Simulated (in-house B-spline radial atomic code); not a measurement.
Ionisation energies along the 96-electron series, configuration 1s2 2s2 2p6 3s2 3p6 3d10 4s2 4p6 4d10 4f14 5s2 5p6 5d10 5f5/2(6) 5f7/2(4) 6s2 6p6, as differences of self-consistent energies. Dirac energy differences include first-order Breit, QED and recoil terms. NIST's values go from ground level to ground level; the uncertainty of those that are theory runs from under 0.1 % in few-electron ions to several per cent in heavy many-electron ones. Computed with a B-spline radial code for spherical atoms: Dirac-Hartree-Fock, jj configuration that fills j = l - 1/2 first, finite nuclei.

For ions that NIST doesn't list, the configuration is carried over from the isoelectronic series.

A number in brackets counts the electrons of a j subshell.

| ion | configuration after | ionisation energy (eV) | IE/(q+1)² (eV) | -ε less Coulomb ΔSCF (eV) | Breit and QED recoil part (eV) | tabulated value (eV) | computed minus tabulated (eV) |
| --- | --- | --- | --- | --- | --- | --- | --- |
| Cf2+ | [Rn] 5f5/2(6) 5f7/2(3) | 20.5 | 2.2735 | 3.0517 | 0.14778 | 22.4 | -1.9 |
| Es3+ | [Rn] 5f5/2(6) 5f7/2(3) | 37.1 | 2.3159 | 2.9262 | 0.17653 | 38.8 | -1.7 |
| Fm4+ | [Rn] 5f5/2(6) 5f7/2(3) | 55.6 | 2.222 | 2.8416 | 0.19962 | 55 | 0.6 |
| Md5+ | [Rn] 5f5/2(6) 5f7/2(3) | 75.7 | 2.1041 | 2.7788 | 0.21935 | 76 | -0.3 |
| No6+ | [Rn] 5f5/2(6) 5f7/2(3) | 97.5 | 1.9903 | 2.7298 | 0.23674 | 97 | 0.5 |
| Lr7+ | [Rn] 5f5/2(6) 5f7/2(3) | 120.8 | 1.8873 | 1.8845 | 0.25234 | 121 | -0.2 |
| Rf8+ | [Rn] 5f5/2(6) 5f7/2(3) | 145.5 | 1.7959 | - | 0.26646 | 146.1 | -0.6 |
| Db9+ | [Rn] 5f5/2(6) 5f7/2(3) | 171.5 | 1.7153 | - | 0.27929 | 172 | -0.5 |
| Sg10+ | [Rn] 5f5/2(6) 5f7/2(3) | 198.9 | 1.6439 | - | 0.29095 | 200 | -1.1 |
| Bh11+ | [Rn] 5f5/2(6) 5f7/2(3) | 227.6 | 1.5806 | - | 0.30154 | 228 | -0.4 |
| Hs12+ | [Rn] 5f5/2(6) 5f7/2(3) | 257.6 | 1.5241 | - | 0.31111 | 258 | -0.4 |
| Mt13+ | [Rn] 5f5/2(6) 5f7/2(3) | 288.8 | 1.4734 | - | 0.31965 | 289 | -0.2 |
| Ds14+ | [Rn] 5f5/2(6) 5f7/2(3) | 321.2 | 1.4277 | - | 0.32721 | 322 | -0.8 |
| Rg15+ | [Rn] 5f5/2(6) 5f7/2(3) | 354.9 | 1.3863 | - | 0.3338 | - | - |
| Cn16+ | [Rn] 5f5/2(6) 5f7/2(3) | 389.8 | 1.3486 | - | 0.33937 | - | - |
| Fl18+ | [Rn] 5f5/2(6) 5f7/2(3) | 463.0 | 1.2826 | - | 0.34741 | - | - |
| Mc19+ | [Rn] 5f5/2(6) 5f7/2(3) | 501.4 | 1.2535 | - | 0.34982 | - | - |
| Lv20+ | [Rn] 5f5/2(6) 5f7/2(3) | 540.9 | 1.2266 | - | 0.35108 | - | - |
| Ts21+ | [Rn] 5f5/2(6) 5f7/2(3) | 581.6 | 1.2016 | - | 0.35118 | - | - |
| Og22+ | [Rn] 5f5/2(6) 5f7/2(3) | 623.4 | 1.1784 | - | 0.35005 | - | - |

Time and hardware: 40 timed runs behind this took 1.2 to 3.4 s of wall time each (median 1.6 s), on one thread (processor not recorded).
